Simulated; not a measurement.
Reactions of C₃H₁₀B₂ (`BB(C)CC`).

Calculated with an electronic-structure code (gas phase, PBE0-D4/def2-TZVP geometries, no zero-point term in ΔE). CCSD(T)/CBS is the MP2 limit (def2-TZVPP, def2-QZVPP) plus CCSD(T) − MP2 in def2-TZVPP, frozen cores. This one scheme is used for every species. Functionals use def2-TZVPP. def2 core potentials past Kr. For Ge, I outer-core shells are correlated without core-valence functions, which leaves a few kJ/mol of doubt a bond. Scalar relativity is left out up to krypton. One conformer a species, not always the lowest.

```csv
reaction,CCSD(T)/CBS(def2) (kJ/mol)
`BB(C)CC` + `O=[C](O)[GeH3]` → `BO[C](=O)[GeH3]` + `CBCC`,-121
`BB(C)CC` + ethylene → `C=CCC` + `BBC`,?
`BB(C)CC` + `C=C=N` → `BN=C=C` + `CBCC`,-136
`BB(C)CC` + `FC[SiH2]F` → `BC(F)[SiH2]F` + `CBCC`,?
`BB(C)CC` + H–F → `BB(C)F` + ethane,-134
`BB(C)CC` + HI → `CCI` + `BBC`,32
`BB(C)CC` → `BCBCC`,-31
`BB(C)CC` + `[CH3][Al]([CH3])[NH2]` → `B[NH][Al]([CH3])[CH3]` + `CBCC`,-145
`BB(C)CC` + `CN([SiH3])[SiH3]` → `BN(C)[SiH3]` + `CCB(C)[SiH3]`,?
`BB(C)CC` → `BBC` + ethylene,143
```

Q: Fill in the missing values. (An estimate is asked.)

A: the program gave: `BB(C)CC` + ethylene → `C=CCC` + `BBC`: +26.6 kJ/mol; `BB(C)CC` + `FC[SiH2]F` → `BC(F)[SiH2]F` + `CBCC`: -30.8 kJ/mol; `BB(C)CC` + `CN([SiH3])[SiH3]` → `BN(C)[SiH3]` + `CCB(C)[SiH3]`: -87.4 kJ/mol.

Largest T1 diagnostic: 0.017, for `BN=C=C`.

Wall-clock times of runs on species here (2 to 16 atoms): PBE0-D4/def2-TZVPP single point (22 runs), 0.15 to 4.9 s each; CCSD(T)/def2-TZVPP single point (22 runs), 0.25 s to 16 min each. They ran on 2 to 4 threads of various AMD EPYC, Arm Neoverse and Intel Xeon processors (where recorded). Some hosts were shared, so the times are rough. The program was a development build.
